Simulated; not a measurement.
Species: Rn+. Configuration: [Hg] 6p3 7s2 (not the ground configuration).

All-electron calculation, scalar-relativistic Kohn-Sham, r2SCAN, spin-polarised, spherical densities, finite nucleus; open shells are filled with parallel spins first (spin-orbit coupling, left out, can overturn this in heavy ions); meta-GGA in the generalised Kohn-Sham scheme; Fermi nuclear charge, rms radius 5.6915 fm. Program: a radial shooting solver on a logarithmic mesh with Libxc functionals.

Energy parts (hartree):
total: -23548.9673
kinetic: 26986.3108
electron-nucleus: -59012.3145
Hartree: 8896.4951
exchange-correlation: -419.4587

Orbitals (lengths in bohr, moments of r in powers of bohr; r(90%) holds 90 % of the orbital's charge):
orbital  occ.  eigenvalue (hartree)  r(90%)   <1/r>      <r>
1s up       1             -3626.687  0.0277   109.2  0.01504
1s down     1             -3626.682  0.0277   109.2  0.01504
2s up       1             -662.1787  0.0985   25.72  0.06324
2s down     1             -662.1781  0.0985   25.72  0.06324
2p up       3             -561.6769  0.0948   22.18  0.05800
2p down     3             -561.6744  0.0948   22.18  0.05800
3s up       1             -163.3822   0.239   9.532   0.1630
3s down     1             -163.3808   0.239   9.532   0.1630
3p up       3             -134.8496   0.248   8.514   0.1659
3p down     3             -134.8476   0.248   8.514   0.1659
3d up       5             -107.4081   0.233   7.947   0.1506
3d down     5             -107.4060   0.233   7.947   0.1506
4s up       1             -39.74028   0.510   4.122   0.3565
4s down     1             -39.73619   0.510   4.121   0.3565
4p up       3             -30.36071   0.551   3.683   0.3813
4p down     3             -30.35661   0.551   3.683   0.3812
4d up       5             -19.99002   0.591   3.318   0.3986
4d down     5             -19.98531   0.591   3.318   0.3985
4f up       7              -8.70753   0.639   2.950   0.4073
4f down     7              -8.70221   0.638   2.950   0.4072
5s up       1              -8.19591    1.09   1.783   0.7708
5s down     1              -8.18375    1.09   1.781   0.7714
5p up       3              -5.45963    1.25   1.540   0.8713
5p down     3              -5.45162    1.25   1.539   0.8714
5d up       5              -2.39570    1.59   1.223    1.075
5d down     5              -2.37979    1.57   1.231    1.065
6s up       1              -1.45862    2.58  0.7162    1.807
6s down     1              -1.33380    2.53  0.7385    1.771
6p up       3              -0.85991    3.17  0.5788    2.203
6p down     0              -0.72064    3.34  0.5707    2.264
7s up       1              -0.31111    6.17  0.2898    4.349
7s down     1              -0.31096    6.23  0.2799    4.427

The highest occupied level is 7s down at -8.462 eV. The configuration is held as typed, so some empty levels lie below it. Summed over all electrons, <r^2> = 92.18 bohr^2, which gives a Langevin (diamagnetic) susceptibility term of -73 x 10^-6 cm^3/mol.

Timing: the run behind this took 0.35 s (wall time) on one thread (processor not recorded).
